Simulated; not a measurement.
Program: an electronic-structure code. Geometries: PBE0-D4/def2-TZVP. ΔE: electronic, gas phase. CBS: MP2 limit from def2 TZ/QZ plus the TZ coupled-cluster correction, frozen cores. This one scheme is used for every species. Functionals use def2-TZVPP. B3LYP here is the variant with VWN-RPA as its local correlation; programs differ in this. HSE06 is defined as in plane-wave codes. For Se outer-core shells are correlated without core-valence functions, which leaves a few kJ/mol of doubt a bond. Scalar relativity is left out up to krypton. Each species was taken in one conformer, which may not be the lowest.

Consider the cleavage of the B–B bond: `BBCl` + `C[SeH]` → `C[Se]BCl` + BH₃.

Problem. Is it downhill or uphill in electronic energy at CCSD(T)/CBS, and by how much? (Estimate.)

Solution. Computed: Downhill: ΔE = -22.0 kcal/mol.

Problem. What do these levels give: B3LYP-D4, r2SCANh-D4, revPBE, BLYP, PBE0, r2SCANh, HSE06, RPA@PBE/def2-TZVPP, HF/def2-SVP, MP2/def2-TZVPP, MP2/def2-QZVPP, CCSD/CBS(def2)? (Estimate.)

Solution. Computed: B3LYP-D4 -20.2, r2SCANh-D4 -20.8, revPBE -19.0, BLYP -18.5, PBE0 -19.6, r2SCANh -20.6, HSE06 -19.6, RPA@PBE/def2-TZVPP -22.4, HF/def2-SVP -18.6, MP2/def2-TZVPP -24.7, MP2/def2-QZVPP -24.7, CCSD/CBS(def2) -20.9 kcal/mol.

Problem. What do rigid-rotor, harmonic-oscillator terms from PBE0-D4/def2-TZVP frequencies (298.15 K, 1 bar) make of the CCSD(T)/CBS value? (Estimate.)

Solution. The program gave: ΔZPE = +0.3 kcal/mol, ΔH = -21.2 kcal/mol, ΔS = -22 J/(mol·K), ΔG = -19.7 kcal/mol.

Largest T1 diagnostic among the species: 0.012.

In def2-TZVPP, CCSD(T) changes the Hartree–Fock value by −3.7 kcal/mol (the triples alone add −1.1 kcal/mol) and MP2 changes it by −6.5 kcal/mol. Leaving LDA and LC-ωPBE aside and taking each functional with its dispersion term where it has one, the values, not all of them listed here, spread over 3.0 kcal/mol, from PBE-QIDH to B97M-V.

Wall-clock times of runs on species here (4 to 8 atoms): CCSD(T)/def2-SVP single point (4 runs), 0.3 to 3.3 s each; LC-wPBE/def2-TZVPP single point (2 runs), 1.4 to 2 s each; r2SCANh-D4/def2-TZVPP single point (4 runs), 0.75 to 3.8 s each; B97M-V/def2-TZVPP single point (4 runs), 1.1 to 7 s each; PBE0-D4/def2-TZVP relaxation (4 runs), 2 to 76 s each; PBE0-D4/def2-TZVP vibrational analysis (4 runs), 3.5 to 91 s each. They ran on 2 to 4 threads of Arm Neoverse V1 (where recorded). Some hosts were shared with other jobs. The program was a development build.
